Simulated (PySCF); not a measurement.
(Me2Al-mu-OiPr)2, C10H26Al2O2.
Geometry (PBE0-D3(BJ)/def2-SVP, Å), atoms numbered from 1 in this order:
```
atom  x, y, z in Å
Al1    0.7316    1.3386   -0.1388
C2    -0.1223    2.8893   -0.9864
C3     2.5706    1.4156    0.5392
O4     0.4338   -0.2133   -1.1336
C5     1.1058   -0.6413   -2.3130
C6     2.3212   -1.4736   -1.9473
C7     0.1333   -1.3775   -3.2137
Al8   -0.7929   -1.0708   -0.0149
C9    -0.0449   -2.7149    0.7504
C10   -2.6260   -1.0062   -0.7163
O11   -0.4409    0.4539    1.0198
C12   -1.2298    1.0025    2.0695
C13   -1.7039   -0.1135    2.9804
C14   -0.4230    2.0506    2.8117
H15   -1.1775    2.6894   -1.2383
H16    0.3864    3.1623   -1.9276
H17   -0.1009    3.7929   -0.3535
H18    2.7123    2.2364    1.2626
H19    3.3025    1.5841   -0.2700
H20    2.8548    0.4789    1.0476
H21    1.4426    0.2717   -2.8379
H22    2.9932   -0.9091   -1.2852
H23    2.0151   -2.3918   -1.4229
H24    2.8832   -1.7600   -2.8491
H25    0.6176   -1.6630   -4.1590
H26   -0.7383   -0.7480   -3.4428
H27   -0.2238   -2.3008   -2.7277
H28   -0.6671   -3.1096    1.5716
H29    0.9680   -2.5536    1.1560
H30    0.0281   -3.5227    0.0013
H31   -2.7641   -1.7019   -1.5617
H32   -3.3797   -1.2868    0.0395
H33   -2.8894    0.0013   -1.0808
H34   -2.1122    1.4893    1.6122
H35   -2.3361    0.2847    3.7874
H36   -0.8441   -0.6333    3.4304
H37   -2.3029   -0.8521    2.4247
H38   -0.1042    2.8592    2.1350
H39   -1.0229    2.5082    3.6120
H40    0.4741    1.5982    3.2621
```

Method used: PBE0-D3(BJ)/def2-SVP geometry optimisation, gas phase in PySCF.

Problem. Which atoms are bound to Al1, and at what distances?

Solution. 4 atoms: O4 1.867 Å, O11 1.871 Å, C3 1.962 Å, C2 1.963 Å. The nearest atom not counted as bound is H16, at 2.58 Å (others tie with it).

Problem. List the angles at Al1.

Solution. 
```csv
angle,degrees,distance of the outer atoms (Å)
C2–Al1–C3,121.7,3.43
C3–Al1–O11,113.1,3.20
C2–Al1–O11,111.6,3.17
C3–Al1–O4,111.5,3.17
C2–Al1–O4,110.9,3.16
O4–Al1–O11,80.6,2.42
```

Problem. Describe the arrangement about Al1 in numbers.

Solution. Angles from 80.6° to 121.7°; τ4 = (360° − α − β)/141° = 0.89 with α and β the two widest (0 for a square, 1 for a tetrahedron).

Problem. What are the other bond lengths?

Solution. O4–C5, O11–C12 1.423 Å; C5–C6 and 3 like bonds 1.517 Å. (A selection.)

Problem. Give some angles away from the centre.

Solution. Al1–O4–C5 128.0°, Al1–O4–Al8 99.6°, C5–O4–Al8 131.9°, O4–C5–C6 110.1°, C6–C5–C7 113.0°, O4–Al8–O11 80.4°, C10–Al8–O11 110.2°, C13–C12–C14 112.4°.

Problem. What are the rotational constants (commonest isotopes, rigid rotor)?

Solution. A = 641.7, B = 450.9, C = 359.1 MHz: an asymmetric top.

Point group: C1 (no symmetry element, even within 0.4 Å). Charge 0, singlet. No PBE0-D3(BJ)/def2-SVP frequencies stand behind this structure, so it isn't proved a minimum.

One conformer stands for the species.

Run time: the PBE0-D3(BJ)/def2-SVP geometry optimisation behind this (40 atoms in its input) took 42 min (wall time) on 2 threads of Intel Xeon Platinum 8259CL, with a peak memory of 3.5 GiB. The host was shared, so the time is rough.
